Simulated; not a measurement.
Someone proposes this structure and relaxes it. MgHCl, start shape: bent 150.

```xyz
3

Mg     0.2273     0.0000    -0.3560
H      1.8792     0.0000     0.0866
Cl    -2.1065     0.0000     0.2694
```
Charge 0, spin multiplicity 1.

Level of theory: frozen-core CCSD(T)/def2-TZVP, restricted.

After 5 energy evaluations the energy has fallen by 8.18 kcal/mol and the intended bonds are there, in a shape that is linear. The end point (C∞v): minimum.

Final geometry:
```xyz
3

Mg     0.1705     0.0000    -0.0097
H      1.8494     0.0000    -0.1035
Cl    -2.0199     0.0000     0.1132
```

Frozen core orbitals: 6, fewer than the noble-gas cores hold. Bonds are judged by distance (1.2 times the sum of covalent radii, 1.32 for bridging hydrogen, 1.5 where pieces are held stiffly; atoms across a flat four-ring of two O, N, S or halogen bridges, and doubly bridged s-block atoms, are not joined).
